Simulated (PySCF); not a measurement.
# Ionisation energy of Db(61+) by level of theory

Db(61+) [Kr] 4d8 [4d3/2^4 4d5/2^4, M_J = 4] → Db(62+) [Kr] 4d7 [4d3/2^4 4d5/2^3, M_J = 9/2], as a difference of total energies. Computed with PySCF 2.14 in an uncontracted even-tempered set (16 s from 11 bohr⁻², ratio 2.8; 14 p from 14 bohr⁻², ratio 2.8; 9 d from 14 bohr⁻², ratio 2.8; 3 f from 58 bohr⁻², ratio 3), with the two-component X2C-1e Hamiltonian. Correlated levels: [Ar] 3d10 frozen; the 88 highest virtual spinors dropped. "Screened" scales the spin-orbit matrix elements by Boettger's factors to mimic the two-electron term; Breit and QED terms are absent.

```tsv
method	ionisation energy (eV)
GHF (spin-free)	4189.7
GMP2 (spin-free)	4190.1
GHF (screened spin-orbit)	4143.0
GMP2 (screened spin-orbit)	4143.4
```

Breit and QED terms and the two-electron picture change are absent.

The spin-free rows relax to the high-spin LS determinant and lack the spin-orbit shift.

The labels give the starting determinants; with spin-orbit coupling the two ends relaxed to ⟨J²⟩ = 20.00, ⟨L²⟩ = 13.81, ⟨S²⟩ = 2.11 and ⟨J²⟩ = 24.75, ⟨L²⟩ = 17.02, ⟨S²⟩ = 2.75.

For comparison: 4145 ± 12 eV (theoretical estimate listed by NIST; NIST Atomic Spectra Database, ionization energies).
